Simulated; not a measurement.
Results of a calculation; reference values are marked as such.
All-electron atom: Lv in [Rn] 5f14 6d10 7s1.5 7p4 6f0.5 (fractional occupations, a model configuration).

Code: a radial shooting solver on a logarithmic mesh with Libxc functionals. Model: Dirac Kohn-Sham, PBEsol, spin-unpolarised, spherical densities, point nucleus; open shells fill j = l - 1/2 first.

Energy parts (eV):
| part | energy |
|---|---|
| total | -1428677.57 |
| kinetic | 2219348.49 |
| electron-nucleus | -4127005.68 |
| Hartree | 499394.82 |
| exchange-correlation | -20415.20 |

Orbitals (lengths in bohr, moments of r in powers of bohr; r(90%) holds 90 % of the orbital's charge):
orbital  occ.  eigenvalue (eV)  r(90%)       <r>      <r^4>    <1/r>
1s1/2       2        -213518.5  0.0174  0.009007  4.744e-08    215.7
2s1/2       2        -44231.30  0.0604   0.03704  5.534e-06    58.50
2p1/2       2        -42831.03  0.0507   0.02853  2.866e-06    57.87
2p3/2       4        -29388.08  0.0699   0.04282  9.993e-06    29.99
3s1/2       2        -11945.95   0.148   0.09919  0.0002036    19.97
3p1/2       2        -11340.48   0.141   0.09171  0.0001648    19.70
3p3/2       4        -8064.309   0.176    0.1172  0.0004043    12.28
3d3/2       4        -7255.538   0.155   0.09968  0.0002410    12.18
3d5/2       6        -6729.736   0.164    0.1064  0.0002991    11.21
4s1/2       2        -3482.299   0.307    0.2133   0.003826    8.349
4p1/2       2        -3198.862   0.305    0.2093   0.003697    8.174
4p3/2       4        -2253.846   0.368    0.2554   0.007945    5.667
4d3/2       4        -1857.216   0.364    0.2463   0.007416    5.501
4d5/2       6        -1712.951   0.380    0.2581   0.008830    5.151
4f5/2       6        -1193.821   0.360    0.2369   0.007010    4.944
4f7/2       8        -1150.874   0.367    0.2424   0.007599    4.814
5s1/2       2        -945.3845   0.591    0.4196    0.05397    3.834
5p1/2       2        -819.6810   0.605    0.4263    0.05883    3.695
5p3/2       4        -541.5394   0.728    0.5149     0.1242    2.729
5d3/2       4        -371.6288   0.776    0.5399     0.1584    2.531
5d5/2       6        -333.8594   0.812    0.5650     0.1896    2.386
6s1/2       2        -194.9355    1.18    0.8385     0.8495    1.729
6p1/2       2        -148.0571    1.26    0.8887      1.099    1.606
5f5/2       6        -131.0079   0.948    0.6351     0.3501    2.044
5f7/2       8        -122.4913   0.970    0.6500     0.3849    1.990
6p3/2       4         -84.4859    1.57     1.108      2.695    1.197
6d3/2       4         -32.1339    1.99     1.360      6.932   0.9601
6d5/2       6         -26.5477    2.14     1.453      9.211   0.8923
7s1/2     1.5         -24.5493    2.78     1.943      26.35   0.6769
7p1/2       2         -13.4625    3.37     2.301      56.15   0.5633
7p3/2       2          -6.5422    4.71     3.181      213.9   0.3936
6f5/2     0.5          -0.2776    35.9     27.14     771000  0.03956

The highest occupied level is 6f5/2 at -0.278 eV. The density falls to 0.001 e/bohr^3 at r = 4.67 bohr. Summed over all electrons, <r^2> = 479.6 bohr^2, which gives a Langevin (diamagnetic) susceptibility term of -380 x 10^-6 cm^3/mol.

Empty levels of this run are not shown, since the potential may be unsettled where no density lies.

The run behind this needed 0.63 s on one thread of Arm Neoverse V2. The host was shared, so the time is rough.
